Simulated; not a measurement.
Reactions of CH4MgOS, SMILES `C[O][Mg][SH]`.

Program: an electronic-structure code. Geometries: PBE0-D4/def2-TZVP. ΔE: electronic, gas phase. CBS: MP2 limit from def2 TZ/QZ plus the TZ coupled-cluster correction, frozen cores. This one scheme is used for every species. def2 core potentials past Kr. For Mg, Se, Sn, Ti outer-core shells are correlated without core-valence functions, which leaves a few kJ/mol of doubt a bond. Scalar relativity is left out up to krypton. One conformer a species, not always the lowest.

Problem. Order these by ΔE at CCSD(T)/CBS, lowest first. (An estimate is asked.)
A. `C[O][Mg][SH]` + CH₃OH → `C[O][Mg][O]C` + H₂S
B. `C[O][Mg][SH]` + `[F][Al]([F])[O][SiH3]` → `[F][Mg][SH]` + `C[O][Al]([F])[O][SiH3]`
C. `C[O][Mg][SH]` + `[OH][Ti]([F])([F])[SeH]` → `C[Se][Ti]([OH])([F])[F]` + `[OH][Mg][SH]`
D. `C[O][Mg][SH]` + H₂ → `[MgH][SH]` + CH₃OH
E. `C[O][Mg][SH]` + `[SH][SnH3]` → `C[S][SnH3]` + `[OH][Mg][SH]`

Solution. C (-0.58 eV), E (-0.45 eV), B (-0.08 eV), A (+0.17 eV), D (+1.08 eV).

Largest T1 diagnostic: 0.023, for `[OH][Ti]([F])([F])[SeH]`.

Wall times of runs on species here: PBE0-D4/def2-TZVP vibrational analysis (11 runs), 0.15 s to 2.9 min each. They ran on 2 to 4 threads of Arm Neoverse V2 (where recorded). Some shared hosts; development build.
